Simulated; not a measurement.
Reactions of FH3OSiSn, SMILES `[F][Sn][O][SiH3]`.

Computed with an electronic-structure code on PBE0-D4/def2-TZVP structures; ΔE is electronic, products minus reactants. CCSD(T)/CBS adds triple-zeta CCSD(T) − MP2 to the extrapolated MP2 energy (def2 sets, frozen cores). This one scheme is used for every species. DFT in def2-TZVPP. def2 core potentials past Kr. For Br, Ge, Mg, Sn, Te outer-core shells are correlated without core-valence functions, which leaves a few kJ/mol of doubt a bond. Scalar relativity is left out up to krypton. One conformer a species, not always the lowest.

```tsv
reaction	r2SCAN-D4 (kJ/mol)	CCSD/CBS(def2) (kJ/mol)	CCSD(T)/CBS(def2) (kJ/mol)
`[F][Sn][O][SiH3]` + `[OH][Mg][Cl]` → `[SiH3][O][Mg][Cl]` + `[OH][Sn][F]`	-10	-9	-9
`[F][Sn][O][SiH3]` + `C=CN[SiH2]Cl` → `C=CN([SiH3])[SiH2]Cl` + `[OH][Sn][F]`	76	78	73
`[F][Sn][O][SiH3]` + `C[B-]1(Cl)OC(C(F)(F)F)=CC(C(F)(F)F)=[O+]1` → `[SiH3][O][Sn][Cl]` + `C[B-]1(F)OC(C(F)(F)F)=CC(C(F)(F)F)=[O+]1`	-81	-80	-76
`[F][Sn][O][SiH3]` + `CCB(O)Br` → `[F][Sn][Br]` + `CCB(O)O[SiH3]`	-112	-108	-104
`[F][Sn][O][SiH3]` + `[CH3][Ge][OH]` → `[CH3][Ge][O][SiH3]` + `[OH][Sn][F]`	13	14	13
`[F][Sn][O][SiH3]` + `O[SiH](Cl)Cl` → `[SiH3]O[SiH](Cl)Cl` + `[OH][Sn][F]`	8	8	8
`[F][Sn][O][SiH3]` + `NB(N)O` → `NB(N)O[SiH3]` + `[OH][Sn][F]`	14	18	17
`[F][Sn][O][SiH3]` + `[CH3][AlH][TeH]` → `[CH3][AlH][Te][SiH3]` + `[OH][Sn][F]`	44	51	47
```

Largest T1 diagnostic: 0.018, for `[OH][Sn][F]`.

Wall-clock times of runs on species here (3 to 20 atoms): PBE0-D4/def2-TZVPP single point (20 runs), 0.65 to 22 s each on 2 to 11 threads, plus one NVIDIA H100 GPU for 4 of the runs; PBE0-D4/def2-TZVP vibrational analysis (13 runs), 8.5 s to 7.9 min each on 2 to 4 threads. They ran on various AMD EPYC and Arm Neoverse processors (where recorded). Some hosts and some GPUs were shared with other jobs. The program was a development build.
